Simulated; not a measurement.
Reactions of C$_{2}$H$_{5}$FZn, SMILES `C[CH2][Zn][F]`.

Calculated with an electronic-structure code (gas phase, PBE0-D4/def2-TZVP geometries, no zero-point term in ΔE). CCSD(T)/CBS adds triple-zeta CCSD(T) − MP2 to the extrapolated MP2 energy (def2 sets, frozen cores). This one scheme is used for every species. Functionals use def2-TZVPP. B3LYP here is the variant with VWN-RPA as its local correlation; programs differ in this. For Br, Ga, Ti outer-core shells are correlated without core-valence functions, which leaves a few kJ/mol of doubt a bond. Scalar relativity is left out up to krypton. One conformer a species, not always the lowest.

```
                                                                              reaction  B3LYP-D4 (kcal/mol)  B2PLYP (kcal/mol)  CCSD(T)/CBS(def2) (kcal/mol)
                                 `C[CH2][Zn][F]` + `OB(O)O` → `OB(O)[O][Zn][F]` + `CC`                 -9.7              -10.9                         -11.8
          `C[CH2][Zn][F]` + `[OH][Ga]([F])[SH]` → `C[O][Ga]([F])[SH]` + `[CH3][Zn][F]`                  8.7                9.4                          10.3
                                         `C[CH2][Zn][F]` + H–F → `F[CH2][Zn][F]` + CH₄                 10.1               11.3                          14.6
`C[CH2][Zn][F]` + `[OH][Ti]([OH])([F])[F]` → `C[O][Ti]([OH])([F])[F]` + `[CH3][Zn][F]`                  3.1                3.2                           4.5
                                      `C[CH2][Zn][F]` + CH₃OH → `O[CH2][Zn][F]` + `CC`                  1.8                2.3                           3.1
                            `C[CH2][Zn][F]` + `OC(F)(F)F` → `CCOC(F)(F)F` + `[F][ZnH]`                  8.6                9.7                          10.3
                              `C[CH2][Zn][F]` + `[SiH3]SS` → `CCSS[SiH3]` + `[F][ZnH]`                 -0.4                1.2                           0.4
                                          `C[CH2][Zn][F]` + HBr → `[F][Zn][Br]` + `CC`                -36.4              -37.2                         -38.8
                                           `C[CH2][Zn][F]` + H₂ → `[CH3][Zn][F]` + CH₄                -21.2              -22.0                         -20.7
```

Largest T1 diagnostic: 0.023, for `[OH][Ti]([OH])([F])[F]`.

Wall-clock times of runs on species here (2 to 13 atoms): PBE0-D4/def2-TZVPP single point (22 runs), 0.05 to 12 s each on 2 to 4 threads, plus one NVIDIA H100 GPU for 2 of the runs; B3LYP-D4/def2-TZVPP single point (22 runs), 0.1 to 19 s each on 2 to 4 threads, plus one NVIDIA H100 GPU for 2 of the runs; PBE0-D4/def2-TZVP relaxation (22 runs), 0.15 to 96 s each on 2 to 4 threads, plus one NVIDIA H100 GPU for 4 of the runs; PBE0-D4/def2-TZVP vibrational analysis (19 runs), 0.15 s to 9.5 min each on 2 to 4 threads, plus one NVIDIA H100 GPU for 3 of the runs. They ran on various AMD EPYC, Arm Neoverse and Intel Xeon processors (where recorded). Some hosts and some GPUs were shared, and the program was a development build.
